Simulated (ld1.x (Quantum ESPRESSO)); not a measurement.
# Plane-wave convergence, TM potential for Cu

* Element: copper
* Generator: ld1.x (Quantum ESPRESSO) 7.5
* Type: norm-conserving Troullier–Martins (Kleinman–Bylander form)
* Functional: PBE
* Relativity: fully relativistic
* Frozen core: [Ar]
* Valence charge: 11
* Reference configuration: 3d10 4s1 4p0
* Partial waves: 4s (bound): rc 2.10 bohr; 4p (bound, empty): rc 3.75 bohr; 3d (bound): rc 1.05 bohr
* Local potential: the d channel
* Core correction: none

Open shells are filled in proportion to 2j + 1 (rel_dist='average').

The pseudo-atom Hamiltonian at the reference potential is diagonalised in spherical Bessel functions j_l(qr) that vanish at 20 bohr, with q² up to the cutoff. All-electron valence levels (Ry): 4s -0.3388, 4p1/2 -0.0530, 4p3/2 -0.0504, 3d3/2 -0.3824, 3d5/2 -0.3625.

Question: How do the lowest levels (Ry) of each channel move with the cutoff, and are there ghosts?

Answer:

```csv
cutoff (Ry),s #1,s #2,p1/2 #1,p1/2 #2,p1/2 #3,p3/2 #1,p3/2 #2,p3/2 #3,d3/2 #1,d3/2 #2,d5/2 #1,d5/2 #2,f #1,Σ f·Δε (mRy)
8,-1.5195,-0.3338,-0.0529,0.0549,0.1725,-0.0503,0.0557,0.1740,0.0629,0.1517,0.0629,0.1517,0.1121,4337.4
25,-17.9319,-0.3383,-0.4638,-0.0529,0.0549,-0.6644,-0.0503,0.0557,0.0627,0.1507,0.0627,0.1507,0.1121,4331.3
50,-27.4383,-0.3388,-6.7978,-0.0529,0.0549,-7.0487,-0.0503,0.0557,0.0624,0.1486,0.0624,0.1486,0.1121,4327.8
100,-30.5145,-0.3388,-11.4883,-0.0529,0.0549,-11.7386,-0.0503,0.0557,-0.0634,0.0659,-0.0634,0.0659,0.1121,3069.7
180,-30.7076,-0.3388,-12.0806,-0.0529,0.0549,-12.3236,-0.0503,0.0557,-0.3672,0.0640,-0.3672,0.0640,0.1121,31.7
400,-30.7137,-0.3388,-12.0852,-0.0529,0.0549,-12.3281,-0.0503,0.0557,-0.3704,0.0640,-0.3704,0.0640,0.1121,0.0
```

Result: ghost states, extra bound levels that the all-electron valence spectrum of the same l lacks: s at -417.9 eV, p3/2 at -167.7 eV, p1/2 at -164.4 eV (a true bound ghost makes a file unfit for plane-wave use); 10 mRy is reached at 200 Ry and 1 mRy at over 300 Ry.

Timing: the calculation behind this took 2.1 s of wall time on one thread (processor not recorded).
